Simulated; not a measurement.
`CBCC#CC` + `OC=[Se]` → `CBOC=[Se]` + `CC#CC`  (ligand exchange at a B–C bond)

Calculated with an electronic-structure code (gas phase, PBE0-D4/def2-TZVP geometries, no zero-point term in ΔE). CBS: MP2 limit from def2 TZ/QZ plus the TZ coupled-cluster correction, frozen cores. DFT in def2-TZVPP. For Se outer-core shells are correlated without core-valence functions, which leaves a few kJ/mol of doubt a bond. Scalar relativity is left out up to krypton. One conformer a species, not always the lowest.

`CBCC#CC`:

Cartesian coordinates in Å:
```
C 1.457 -0.853 -1.377
B 1.361 -0.551 0.151
C 1.315 0.925 0.705
C -0.135 0.829 0.683
C -1.299 0.524 0.581
C -2.711 0.215 0.480
H 2.509 -1.106 -1.580
H 1.204 -0.004 -2.017
H 0.877 -1.725 -1.687
H 1.331 -1.440 0.955
H 1.692 1.081 1.716
H 1.677 1.704 0.032
H -2.990 -0.576 1.180
H -3.319 1.095 0.707
H -2.968 -0.119 -0.529
```

`OC=[Se]`:

Z-matrix (Å, degrees):
```
C
O 1 1.326
Se 1 1.753 2 123.9
H 1 1.092 2 114.6 3 180.0
H 2 0.965 1 110.3 3 -180.0
```

`CBOC=[Se]`:

```xyz
10

C    -0.611    1.152   -0.406
B     0.221    0.579    0.770
O     0.480   -0.766    0.963
C     0.475   -1.776    0.109
Se    1.051   -1.768   -1.551
H     0.069    1.692   -1.077
H    -1.140    0.413   -1.008
H    -1.316    1.900   -0.032
H     0.654    1.262    1.651
H     0.116   -2.689    0.582
```

`CC#CC`:

```xyz
10

C    -1.801    0.888    0.424
C    -0.527    0.260    0.125
C     0.527   -0.260   -0.124
C     1.801   -0.888   -0.424
H    -2.347    0.325    1.185
H    -1.659    1.905    0.799
H    -2.431    0.945   -0.467
H     1.791   -1.341   -1.419
H     2.615   -0.160   -0.397
H     2.031   -1.675    0.298
```

```json
{"species": "`CBCC#CC`", "PBE0 energy (Eh)": "-220.53182"}
{"species": "`OC=[Se]`", "PBE0 energy (Eh)": "-2515.69645"}
{"species": "`CBOC=[Se]`", "PBE0 energy (Eh)": "-2580.43341"}
{"species": "`CC#CC`", "PBE0 energy (Eh)": "-155.83757"}
```

Q: Work out ΔE.

A: ΔE = (-2580.43341) + (-155.83757) − (-220.53182) − (-2515.69645) = -0.04271 Eh = -1.16 eV. CCSD(T)/CBS gives -1.27 eV.

Largest T1 diagnostic among the species: 0.017.

From PBE to PBE0 (25 % exact exchange), in def2-TZVPP and without D4, ΔE moves by −0.05 eV. In def2-TZVPP, CCSD(T) changes the Hartree–Fock value by +0.21 eV (the triples alone add +0.03 eV) and MP2 changes it by +0.26 eV.

Wall-clock times of runs on species here (5 to 15 atoms): PBE0-D4/def2-TZVPP single point (4 runs), 1.6 to 3.2 s each on 2 to 4 threads; PBE0-D4/def2-TZVP relaxation (4 runs), 13 to 40 s each on 2 to 4 threads; PBE0-D4/def2-TZVP vibrational analysis (2 runs), 39 to 92 s each on 2 threads; CCSD(T)/def2-TZVPP single point (4 runs), 21 s to 9.3 min each on 2 to 4 threads. They ran on various Arm Neoverse and Intel Xeon processors (where recorded). Some hosts were shared, and the program was a development build.
